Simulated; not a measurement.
Candidate structures and what became of them. C2H9NSi, drawn as C[C@H](N)[SiH3]. Multiplicity 1 throughout.

Atoms are numbered as in this geometry, which each start damages in one way:

```xyz
13

C     -1.0027    -1.0615    -0.1060
C     -0.1066     0.0624     0.4151
N     -0.7847     1.3507     0.2845
Si     1.5051     0.0943    -0.5522
H     -1.2654    -0.8894    -1.1720
H     -1.9396    -1.1061     0.4889
H     -0.4871    -2.0412    -0.0112
H      0.1327    -0.1298     1.4847
H     -0.1761     2.0864     0.7123
H     -1.6529     1.3258     0.8678
H      1.2199     0.3460    -1.9727
H      2.3694     1.1624    -0.0288
H      2.1880    -1.2001    -0.4104
```
Charge 0, spin multiplicity 1.

A. bond Si4-H12 stretched by 1.4 A
B. all coordinates scaled by 1.20
C. positions of C2 and N3 exchanged
D. bond C2-N3 stretched by 0.5 A
E. positions of C2 and Si4 exchanged

Pick the start whose final structure lies lowest (B3LYP (VWN5)-D3(BJ)/def2-TZVP, restricted).

E (final structure: C[SiH](C)N; Cs).

|  | first stationary point | final structure | point group | ΔE (kcal/mol) |
|---|---|---|---|---|
| A | minimum | same bonds | C1 | 43.5 |
| B | minimum | same bonds | C1 | 43.5 |
| C | minimum | CNC[SiH3] | C1 | 50.5 |
| D | minimum | same bonds | C1 | 43.5 |
| E | minimum | C[SiH](C)N | Cs | 0.0 |

ΔE is the electronic energy of the final structure above the lowest one found. Bonds are judged by distance (1.2 times the sum of covalent radii, 1.32 for bridging hydrogen, 1.5 where pieces are held stiffly; atoms across a flat four-ring of two O, N, S or halogen bridges, and doubly bridged s-block atoms, are not joined). A few starts can't show that the lowest structure is among them.
